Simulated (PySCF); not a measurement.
Structure problem from calculated spectra and properties.

Elements present: C, Ge and H. Monoisotopic mass: 155.9994 u.

- NMR, other nuclei: isotropic shieldings of nuclei other than C and H, by class: 1509 (1 Ge) ppm [GIAO PBE0/pcSseg-1]
- Polarisability: 96.3 au [CAM-B3LYP/def2-SVPD]
- Couplings: largest of the computed one-bond spin–spin couplings (means over like bonds): 13C–1H +260.8, 13C–13C +158.3, 13C–1H +144.7 (×2), 13C–1H +144.1, 13C–1H +140.1, 13C–1H +139.9 (×2), 13C–1H +137.7, 13C–13C +29.7 (×2) Hz [B3LYP/pcJ-1 (pcSseg-1 on Ge), spin–dipole term left out]
- UV, first state: lowest singlet excitation: 6.12 eV (202 nm, f = 0.000) [TDDFT CAM-B3LYP/def2-SVPD]
- 1H NMR: chemical shifts (computed TMS as zero) by class: 4.25 (2 H), 2.33 (2 H), 2.25 (1 H), 2.18 (1 H), 2.10 (1 H), 1.92 (1 H), 1.82 (2 H) ppm [GIAO PBE0/pcSseg-1]
- 13C NMR: chemical shifts (computed TMS as zero) by class: 103.7 (1 C), 84.9 (1 C), 26.7 (2 C), 26.0 (1 C), 22.9 (1 C) ppm [GIAO PBE0/pcSseg-1]
- UV, strongest line: among the 10 lowest singlet transitions: S9 at 8.05 eV (154 nm, f = 0.082) [TDDFT CAM-B3LYP/def2-SVPD]
- Rotational structure: rotational constants A, B, C: 2.649, 1.276, 1.009 GHz [PBE0-D3(BJ)/def2-SVP]

The electronic properties come from PySCF, for the isolated species, density fitting. Levels stand in brackets. The structure is a single PBE0-D3(BJ)/def2-SVP conformer in the gas phase; no vibrational or solvent corrections. The calculation is non-relativistic and has no spin–orbit coupling, an omission that weighs most on germanium. NMR values are class means; diastereotopic atoms form classes of their own.

Problem. Which formula fits the mass and the elements?

Solution. C6H10Ge (calculated 155.9994). No other formula that holds each of these elements comes within 0.0003 u with a fitting electron parity and a possible valence count.

Problem. Give a SMILES that accounts for the data.

Solution. Numbering: `[CH:1]#[C:2][GeH2:3][CH:4]1[CH2:5][CH2:6][CH2:7]1`. 6 carbons fall into 5 classes; from least to most shielded: terminal alkyne carbon [C1] (103.7 ppm), alkyne carbon [C2] (84.9 ppm), four-membered-ring carbon [C5/C7] (26.7 ppm, 2 C), four-membered-ring carbon [C6] (26.0 ppm), ring sp3 carbon bound to germanium [C4] (22.9 ppm). Hydrogen classes from least to most shielded: 2 H on a germanium bonded to 2 C and 2 H, Ge3 (4.25 ppm), 2 H on 2 four-membered-ring carbons, C5/C7 (2.33 ppm), 1 H on a four-membered-ring carbon, C6 (2.25 ppm), 1 H on a terminal alkyne carbon, C1 (2.18 ppm), 1 H on an sp3 carbon bound to germanium, C4 (2.10 ppm), 1 H on a four-membered-ring carbon, C6 (1.92 ppm), 2 H on 2 four-membered-ring carbons, C5/C7 (1.82 ppm). The other shieldings belong to: 1509 ppm, germanium bonded to 2 C and 2 H [Ge3]. The couplings run between: +260.8 Hz, terminal alkyne carbon [C1] and its hydrogen; +158.3 Hz, terminal alkyne carbon [C1] and alkyne carbon [C2]; +144.7 Hz, four-membered-ring carbon [C5] and its hydrogen (with 1 like pair); +144.1 Hz, four-membered-ring carbon [C6] and its hydrogen; +140.1 Hz, sp3 carbon bound to germanium [C4] and its hydrogen; +139.9 Hz, four-membered-ring carbon [C5] and its hydrogen (with 1 like pair); +137.7 Hz, four-membered-ring carbon [C6] and its hydrogen; +29.7 Hz, four-membered-ring carbon [C5] and four-membered-ring carbon [C6] (with 1 like pair). The optimised geometry has point group Cs and is an asymmetric top. Structure: `[CH]1(CCC1)[GeH2][C]#C`. Computed isomers that give other values at the same levels: `[H][Ge]([CH]=C)([CH]=C)[CH]=C` (rotational constant A: 1.794 GHz; this holds for the one conformer computed). The assignments are read from this structure; whether some other isomer fits the data as well wasn't checked. NMR values of atoms bound to Ge lack the spin–orbit term that these neighbours bring.

The values belong to the conformer `[CH:1]#[C:2][GeH2:3][CH:4]1[CH2:5][CH2:6][CH2:7]1`: C2–Ge3–C4–C5 -53°.

Cost: 5 timed runs behind this (inputs of 17 atoms) needed 32 s to 6.2 min of wall time each (median 3.1 min), on one thread of Arm Neoverse V2 or Intel Xeon at 2.5 GHz. For example: PBE0/pcSseg-1 NMR shielding, 32 s; PBE0-D3(BJ)/def2-SVP geometry optimisation (2 runs), 3.1 to 5.4 min each; TDDFT CAM-B3LYP/def2-SVPD, 6.2 min. The times give a sense of scale, and aren't a controlled comparison. The hosts were shared with other jobs, which can slow a run.
